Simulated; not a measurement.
**Nudged elastic band run: C3H11FSi2**

Input file:

```yaml
crystal:
  periodic: [false, false, false]
  atoms:
    - { symbol: C, position_ang: [1.621511, -1.877378, -0.105923] }
    - { symbol: C, position_ang: [1.275292, -0.755863, -1.115829] }
    - { symbol: C, position_ang: [0.591133, 0.486938, -0.433232] }
    - { symbol: F, position_ang: [1.433489, 0.97263, 0.593492] }
    - { symbol: Si, position_ang: [-1.182058, 0.123646, 0.195181] }
    - { symbol: Si, position_ang: [-2.121164, 1.956186, 1.091637] }
    - { symbol: H, position_ang: [2.208353, -2.665931, -0.592603] }
    - { symbol: H, position_ang: [0.713848, -2.329705, 0.311027] }
    - { symbol: H, position_ang: [2.211841, -1.463007, 0.721173] }
    - { symbol: H, position_ang: [2.203276, -0.417305, -1.601718] }
    - { symbol: H, position_ang: [0.613991, -1.143927, -1.9049] }
    - { symbol: H, position_ang: [0.513996, 1.271864, -1.221319] }
    - { symbol: H, position_ang: [-1.142796, -0.947764, 1.155713] }
    - { symbol: H, position_ang: [-1.941694, -0.33758, -0.938454] }
    - { symbol: H, position_ang: [-2.111467, 3.048425, 0.155404] }
    - { symbol: H, position_ang: [-3.48914, 1.701223, 1.457391] }
    - { symbol: H, position_ang: [-1.41751, 2.377247, 2.273262] }
basis:
  gaussian: { orbitals: STO-3G }
hamiltonian:
  xc: cam_b3lyp
neb:
  order_check: false
  images: 5
  f_tol: 0.05
  max_iterations: 53
  final_atoms:
    - { symbol: C, position_ang: [1.19281569, -2.01934551, -0.8760304] }
    - { symbol: C, position_ang: [1.6668808, -0.6251142, -0.39660227] }
    - { symbol: C, position_ang: [0.54210306, 0.46901651, -0.5008812] }
    - { symbol: F, position_ang: [1.1134182, 1.7389554, -0.24941603] }
    - { symbol: Si, position_ang: [-0.94768972, 0.1217316, 0.65355468] }
    - { symbol: Si, position_ang: [-2.1215209, 1.99807074, 1.0364867] }
    - { symbol: H, position_ang: [2.02080332, -2.73782052, -0.83644839] }
    - { symbol: H, position_ang: [0.8294654, -1.96929664, -1.91048684] }
    - { symbol: H, position_ang: [0.38033696, -2.39886553, -0.24397316] }
    - { symbol: H, position_ang: [2.02091596, -0.69213561, 0.64314699] }
    - { symbol: H, position_ang: [2.52029146, -0.30100642, -1.01247498] }
    - { symbol: H, position_ang: [0.17777681, 0.45454241, -1.55425143] }
    - { symbol: H, position_ang: [-0.4558944, -0.4378934, 1.88645723] }
    - { symbol: H, position_ang: [-1.77533458, -0.87599419, 0.02530165] }
    - { symbol: H, position_ang: [-2.59373597, 2.57148511, -0.1954413] }
    - { symbol: H, position_ang: [-3.26786239, 1.71860346, 1.85990801] }
    - { symbol: H, position_ang: [-1.32186871, 2.98476579, 1.71145272] }
  initial_path:
    images:
      - { positions_ang: [[1.621511, -1.877378, -0.105923], [1.275292, -0.755863, -1.115829], [0.591133, 0.486938, -0.433232], [1.433489, 0.97263, 0.593492], [-1.182058, 0.123646, 0.195181], [-2.121164, 1.956186, 1.091637], [2.208353, -2.665931, -0.592603], [0.713848, -2.329705, 0.311027], [2.211841, -1.463007, 0.721173], [2.203276, -0.417305, -1.601718], [0.613991, -1.143927, -1.9049], [0.513996, 1.271864, -1.221319], [-1.142796, -0.947764, 1.155713], [-1.941694, -0.33758, -0.938454], [-2.111467, 3.048425, 0.155404], [-3.48914, 1.701223, 1.457391], [-1.41751, 2.377247, 2.273262]] }
      - { positions_ang: [[1.49757815, -1.93085042, -0.20741101], [1.35410019, -0.69935615, -1.06733511], [0.57764653, 0.496077, -0.44595276], [1.42079093, 1.11902817, 0.48546512], [-1.09376667, 0.08801245, 0.29595397], [-2.11135004, 1.95480337, 1.07256142], [2.1407538, -2.67345743, -0.64725089], [0.57181855, -2.33460834, -0.04382158], [1.87610054, -1.63764608, 0.71625253], [2.30965278, -0.38820316, -1.28007157], [0.9054079, -0.96569683, -1.95389775], [0.43023916, 1.21722773, -1.25622661], [-0.96278277, -0.8694187, 1.34843859], [-1.89365785, -0.51443506, -0.72218315], [-2.21649974, 2.92197097, 0.03864396], [-3.44599151, 1.67727327, 1.55054147], [-1.37913894, 2.53897821, 2.15659538]] }
      - { positions_ang: [[1.3736453, -1.98432285, -0.30889901], [1.43290837, -0.6428493, -1.01884121], [0.56416005, 0.50521601, -0.45867352], [1.40809286, 1.26542633, 0.37743825], [-1.00547535, 0.0523789, 0.39672694], [-2.10153609, 1.95342074, 1.05348583], [2.0731546, -2.68098385, -0.70189878], [0.4297891, -2.33951168, -0.39867017], [1.54036009, -1.81228516, 0.71133206], [2.41602955, -0.35910132, -0.95842515], [1.1968248, -0.78746667, -2.00289551], [0.34648232, 1.16259147, -1.29113422], [-0.78276953, -0.79107339, 1.54116418], [-1.84562171, -0.69129012, -0.5059123], [-2.32153247, 2.79551693, -0.07811608], [-3.40284302, 1.65332353, 1.64369193], [-1.34076788, 2.70070942, 2.03992876]] }
      - { positions_ang: [[1.24971245, -2.03779527, -0.41038702], [1.51171656, -0.58634245, -0.97034732], [0.55067358, 0.51435501, -0.47139428], [1.3953948, 1.4118245, 0.26941137], [-0.91718402, 0.01674535, 0.49749991], [-2.09172213, 1.95203811, 1.03441025], [2.00555541, -2.68851028, -0.75654668], [0.28775965, -2.34441502, -0.75351875], [1.20461963, -1.98692424, 0.70641159], [2.52240633, -0.32999948, -0.63677872], [1.4882417, -0.6092365, -2.05189326], [0.26272548, 1.1079552, -1.32604183], [-0.6027563, -0.71272809, 1.73388976], [-1.79758556, -0.86814518, -0.28964145], [-2.42656521, 2.6690629, -0.19487612], [-3.35969453, 1.6293738, 1.7368424], [-1.30239683, 2.86244064, 1.92326214]] }
      - { positions_ang: [[1.23074686, -2.03164535, -0.56560148], [1.56343798, -0.59926637, -0.77909897], [0.54781674, 0.49924218, -0.48122325], [1.3014026, 1.52086813, 0.09646891], [-0.92735259, 0.05174077, 0.54951817], [-2.10165505, 1.96738232, 1.0351024], [2.01063804, -2.70494703, -0.78318058], [0.46832823, -2.21937556, -1.13917478], [0.92985874, -2.124238, 0.38961667], [2.35524287, -0.45071152, -0.21013682], [1.83225829, -0.50649314, -1.7054205], [0.23440926, 0.89015094, -1.4021117], [-0.55380233, -0.62111653, 1.78474559], [-1.79016857, -0.87076152, -0.18466041], [-2.48228879, 2.63653697, -0.19506451], [-3.32908382, 1.65911702, 1.77786427], [-1.30888745, 2.90321569, 1.852659]] }
      - { positions_ang: [[1.21178127, -2.02549543, -0.72081594], [1.61515939, -0.61219028, -0.58785062], [0.5449599, 0.48412934, -0.49105222], [1.2074104, 1.62991176, -0.07647356], [-0.93752115, 0.08673618, 0.60153642], [-2.11158798, 1.98272653, 1.03579455], [2.01572068, -2.72138378, -0.80981448], [0.64889682, -2.0943361, -1.52483081], [0.65509785, -2.26155177, 0.07282176], [2.18807941, -0.57142356, 0.21650509], [2.17627487, -0.40374978, -1.35894774], [0.20609303, 0.67234667, -1.47818156], [-0.50484837, -0.52950496, 1.83560141], [-1.78275157, -0.87337785, -0.07967938], [-2.53801238, 2.60401104, -0.1952529], [-3.2984731, 1.68886024, 1.81888614], [-1.31537808, 2.94399074, 1.78205586]] }
      - { positions_ang: [[1.19281569, -2.01934551, -0.8760304], [1.6668808, -0.6251142, -0.39660227], [0.54210306, 0.46901651, -0.5008812], [1.1134182, 1.7389554, -0.24941603], [-0.94768972, 0.1217316, 0.65355468], [-2.1215209, 1.99807074, 1.0364867], [2.02080332, -2.73782052, -0.83644839], [0.8294654, -1.96929664, -1.91048684], [0.38033696, -2.39886553, -0.24397316], [2.02091596, -0.69213561, 0.64314699], [2.52029146, -0.30100642, -1.01247498], [0.17777681, 0.45454241, -1.55425143], [-0.4558944, -0.4378934, 1.88645723], [-1.77533458, -0.87599419, 0.02530165], [-2.59373597, 2.57148511, -0.1954413], [-3.26786239, 1.71860346, 1.85990801], [-1.32186871, 2.98476579, 1.71145272]] }
```

Run as:

```bash
$ dft run input.yaml --threads 1 --pin off --max-ram 2048MiB --backend cpu --events-out ev --progress --plain --runs-dir out
```

Output, in part (warnings, iteration lines, the closing report on the highest movable image, with atoms numbered from 0):

```
NEB end point (image 0): max|allowed force component| = 4.956e-3 eV/Å (the criterion of neb.relax_end_points is 1.000e-2)
NEB end point (image 6): max|allowed force component| = 8.751e-3 eV/Å (the criterion of neb.relax_end_points is 1.000e-2)
NEB iter   1: max|band force component| = 6.696e0 eV/Å  barrier→ = 2.0609 eV  barrier← = 2.0656 eV  Δτ_max = 0.1650 Å  (155 SCF iters)
NEB iter   2: max|band force component| = 8.818e-1 eV/Å  barrier→ = 0.1890 eV  barrier← = 0.1937 eV  Δτ_max = 0.0858 Å  (129 SCF iters)
NEB iter   3: max|band force component| = 3.425e-1 eV/Å  barrier→ = 0.1528 eV  barrier← = 0.1574 eV  CI = image 3  Δτ_max = 0.0775 Å  (127 SCF iters)
NEB iter   4: max|band force component| = 1.133e-1 eV/Å  barrier→ = 0.1478 eV  barrier← = 0.1525 eV  CI = image 3  Δτ_max = 0.0186 Å  (125 SCF iters)
NEB iter   5: max|band force component| = 4.707e-2 eV/Å  barrier→ = 0.1468 eV  barrier← = 0.1515 eV  CI = image 3  Δτ_max = 0.0000 Å  (246 SCF iters)
Total energy: -21498.16795898 eV, -790.0431005110 hartree
Atom 0 at     1.193805    -2.035195    -0.440363 Å, force     0.007276    -0.023249    -0.013717 eV/Å
Atom 1 at     1.564459    -0.609985    -0.921574 Å, force     0.003645     0.006863    -0.011418 eV/Å
Atom 2 at     0.600411     0.570432    -0.481046 Å, force     0.008157     0.034139     0.028630 eV/Å
Atom 3 at     1.369408     1.533254     0.221277 Å, force    -0.013454    -0.031946    -0.024508 eV/Å
Atom 4 at    -0.943689     0.084226     0.545434 Å, force     0.009825     0.022502    -0.005105 eV/Å
Atom 5 at    -2.119458     1.930787     1.050581 Å, force    -0.003172    -0.014725     0.004017 eV/Å
Atom 6 at     1.952213    -2.750990    -0.782790 Å, force    -0.008788     0.010833     0.001608 eV/Å
Atom 7 at     0.223826    -2.350092    -0.844743 Å, force     0.004380     0.005761     0.010485 eV/Å
Atom 8 at     1.147753    -2.085743     0.653760 Å, force     0.000739     0.002967     0.010936 eV/Å
Atom 9 at     2.563111    -0.352387    -0.534517 Å, force     0.000399    -0.006708     0.000045 eV/Å
Atom 10 at     1.639436    -0.618745    -2.018538 Å, force    -0.000337    -0.003607     0.002594 eV/Å
Atom 11 at     0.235605     1.051650    -1.417383 Å, force    -0.002210    -0.006375     0.000091 eV/Å
Atom 12 at    -0.529942    -0.596872     1.743780 Å, force    -0.007043    -0.002448     0.003663 eV/Å
Atom 13 at    -1.741678    -0.830745    -0.228981 Å, force     0.003531     0.006507    -0.008972 eV/Å
Atom 14 at    -2.505412     2.635305    -0.142780 Å, force    -0.001810     0.000848    -0.001503 eV/Å
Atom 15 at    -3.318940     1.594757     1.770606 Å, force    -0.001018    -0.002900     0.000172 eV/Å
Atom 16 at    -1.350007     2.830043     1.867579 Å, force    -0.000118     0.001540     0.002983 eV/Å
Dipole moment:    -0.109690    -0.156011    -0.088778 e Å
```

The run converged. A vibrational analysis at the climbing image gives one clearly imaginary mode, 104i cm⁻¹: a first-order saddle point. Limits of this set-up: minimal basis.

Final band (atoms are numbered from 1 in the order of the input):

| image | path coordinate (Å) | energy (eV) | dihedral C1–C2–C3–Si5 (°) |
| --- | --- | --- | --- |
| 0 | 0.00 | 0.000 | -70 |
| 1 | 1.07 | 0.022 | -51 |
| 2 | 2.14 | 0.092 | -28 |
| 3 | 3.21 | 0.147 | -2 |
| 4 | 4.15 | 0.106 | 22 |
| 5 | 5.10 | 0.027 | 45 |
| 6 | 6.05 | -0.005 | 65 |

Run time: 2.1 min on 1 thread of Arm Neoverse V2, with other jobs on the host, peak memory 0.23 GiB.
